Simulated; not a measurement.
Species: Ac L. Configuration: [Kr] 4d4.

Method: non-relativistic Kohn-Sham, LDA (Slater exchange, Perdew-Wang correlation), spin-unpolarised, spherical densities, point nucleus; relativity is left out, which matters for an element this heavy; computed with a radial shooting solver on a logarithmic mesh with Libxc functionals.

Energy parts (eV):
part                       energy
total                  -599176.84
kinetic                 599070.92
electron-nucleus      -1314572.31
Hartree                 124532.09
exchange-correlation     -8207.55

Orbitals (lengths in bohr, moments of r in powers of bohr; <r^-3> diverges for s and p1/2; r(90%) holds 90 % of the orbital's charge):
orbital  occ.  eigenvalue (eV)  r(90%)  <r^-3>
1s          2        -96134.01  0.0302       -
2s          2        -18564.14   0.109       -
2p          6        -18027.02  0.0968   25370
3s          2        -6352.901   0.255       -
3p          6        -6099.993   0.246    5879
3d         10        -5633.545   0.221    1062
4s          2        -3009.714   0.485       -
4p          6        -2894.703   0.483    1934
4d          4        -2689.504   0.474   337.7

The highest occupied level is 4d at -2689.5 eV. The density falls to 0.001 e/bohr^3 at r = 0.90 bohr. For comparison, the ionisation energy in NIST's Atomic Spectra Database is 2762 eV (theoretical). In exact Kohn-Sham theory the highest level is minus the ionisation energy, but local and semilocal functionals leave it too shallow, through self-interaction and a potential that decays too fast; potentials with the right tail come closer. Virial ratio -V/T = 2.00018. Summed over all electrons, <r^2> = 2.075 bohr^2, which gives a Langevin (diamagnetic) susceptibility term of -1.64 x 10^-6 cm^3/mol. The electron density at the nucleus is 5.08e+05 e/bohr^3.

Beside tabulated values, note that spin-unpolarised runs miss the spin-polarisation part of the exchange energy of open shells.

Run time: the run behind this took 0.11 s of wall time on one thread (processor not recorded).
